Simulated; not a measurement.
Spin states of Li(OH), started from a rough parent molecule geometry. Each multiplicity (1, 3) was relaxed separately, from its own PBE0/def2-TZVP geometry; that of the singlet:

```xyz
3

Li    -0.8816    -0.7589    -0.7113
O      0.1345     0.1154     0.1081
H      0.7471     0.6436     0.6032
```

Charge 0. Energies are electronic, without zero-point terms. Runs at multiplicity 5 are not shown (unconverged, doubtful or too high), so this orders the listed states alone. The multiplicity alone is fixed; the spatial state is the one that the search reached.

**Question.** What spin state does frozen-core CCSD(T)/def2-TZVP (unrestricted) prefer here?

**Answer.** Singlet < triplet. The singlet lies lowest; the triplet follows 92.1 kcal/mol above it.

```json
[
 {"state": "singlet", "ΔE (kcal/mol)": "0.0", "<S²> of the reference": "0.00", "point group": "C∞v", "bonding": "same bonds", "Hessian": "minimum"},
 {"state": "triplet", "ΔE (kcal/mol)": "92.1", "<S²> of the reference": "2.01", "point group": "Cs", "bonding": "same bonds", "Hessian": "minimum"}
]
```

- singlet: distances Li1–O2 1.578 Å.
- triplet: distances Li1–O2 2.027 Å.

Frozen core orbitals: 1, fewer than the noble-gas cores hold.
